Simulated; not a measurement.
Results of a calculation; reference values are marked as such.
Species: Np I. Configuration: [Rn] 5f4 6d1 7s2. Level of theory: scalar-relativistic Kohn-Sham, PBE, spin-polarised, spherical densities, point nucleus; open shells are filled with parallel spins first (spin-orbit coupling, left out, can overturn this in heavy ions) (a radial shooting solver on a logarithmic mesh with Libxc functionals).

Local quantities along the radius. ELF = 1/(1 + alpha^2) is the electron localisation function; alpha = (tau - tau_W)/tau_unif compares the Pauli kinetic energy density with that of the uniform gas (summed over spins). tau is taken from the large components.

```
   r/bohr * ELF (the largest magnitude, 1, reaches the edge; | marks zero)
 0.000631 |                                                      *
0.0007405 |                                                      *
 0.000869 |                                                      *
  0.00102 |                                                      *
 0.001197 |                                                      *
 0.001416 |                                                      *
 0.001661 |                                                      *
 0.001949 |                                                      *
 0.002288 |                                                      *
 0.002685 |                                                      *
  0.00315 |                                                      *
 0.003697 |                                                      *
 0.004339 |                                                      *
 0.005091 |                                                     *
 0.005975 |                                                     *
 0.007068 |                                                    *
 0.008294 |                                                  *
 0.009733 |                                              *
  0.01142 |                                       *
   0.0134 |                             *
  0.01573 |                     *
  0.01846 |                  *
  0.02166 |                   *
  0.02542 |                         *
  0.02983 |                                 *
  0.03501 |                                      *
  0.04141 |                                        *
   0.0486 |                                     *
  0.05703 |                            *
  0.06692 |                    *
  0.07853 |                   *
  0.09216 |                          *
   0.1082 |                                   *
   0.1269 |                                      *
   0.1489 |                                *
   0.1748 |                    *
   0.2068 |                *
   0.2426 |                          *
   0.2847 |                                    *
   0.3341 |                                      *
   0.3921 |                               *
   0.4601 |                   *
     0.54 |                 *
   0.6337 |                            *
   0.7436 |                                   *
   0.8727 |                               *
    1.024 |                       *
    1.211 |                     *
    1.422 |                          *
    1.668 |                              *
    1.958 |                            *
    2.297 |                    *
    2.696 |            *
    3.164 |           *
    3.713 |                 *
    4.357 |                         *
    5.113 |                             *
    6.048 |                         *
    7.098 |              *
    8.329 |    *
    9.775 |*
    11.47 *
    13.46 *
```

On this mesh the ELF has minima near r = 0.018, 0.079, 0.21, 0.54, 1.2, 3.2 bohr, which separate the shells, and maxima near 0.041 (0.74), 0.13 (0.70), 0.33 (0.71), 0.74 (0.65), 1.7 (0.56), 5.1 (0.55).

Cost: the calculation behind this took 0.51 s (wall time) on one thread (processor not recorded).
